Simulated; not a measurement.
Reactions of C₃H₉ClGaN (`CC[N](C)[GaH][Cl]`).

Calculated with an electronic-structure code (gas phase, PBE0-D4/def2-TZVP geometries, no zero-point term in ΔE). CBS: MP2 limit from def2 TZ/QZ plus the TZ coupled-cluster correction, frozen cores. This one scheme is used for every species. Elements past krypton have def2 core potentials. For Br, Ga, In outer-core shells are correlated without core-valence functions, which leaves a few kJ/mol of doubt a bond. Scalar relativity is left out up to krypton. One conformer a species, not always the lowest.

```tsv
reaction	CCSD(T)/CBS(def2) (kJ/mol)
`CC[N](C)[GaH][Cl]` + HBr → `[Cl][GaH][Br]` + `CCNC`	?
`CC[N](C)[GaH][Cl]` + `N=C=O` → `O=C=[N][GaH][Cl]` + `CCNC`	-29
`CC[N](C)[GaH][Cl]` + `N#[C][InH2]` → `N#[C][GaH][Cl]` + `CC[N](C)[InH2]`	40
`CC[N](C)[GaH][Cl]` + H₂O → `[OH][GaH][Cl]` + `CCNC`	?
`CC[N](C)[GaH][Cl]` + H₂S → `[SH][GaH][Cl]` + `CCNC`	-39
`CC[N](C)[GaH][Cl]` + `[Cl][InH2]` → `[Cl][GaH2]` + `CC[N](C)[InH][Cl]`	35
```

(1) Fill in the missing values. (Best estimate.)

Largest T1 diagnostic: 0.018, for `N=C=O`.

## Answers

(1) The calculation gave: `CC[N](C)[GaH][Cl]` + HBr → `[Cl][GaH][Br]` + `CCNC`: -73.3 kJ/mol; `CC[N](C)[GaH][Cl]` + H₂O → `[OH][GaH][Cl]` + `CCNC`: -8.3 kJ/mol.

Wall-clock times of runs on species here: PBE0-D4/def2-TZVP vibrational analysis (14 runs), 0.8 s to 3.1 min each. They ran on 2 to 8 threads of various AMD EPYC and Arm Neoverse processors (where recorded). Some shared hosts; development build.
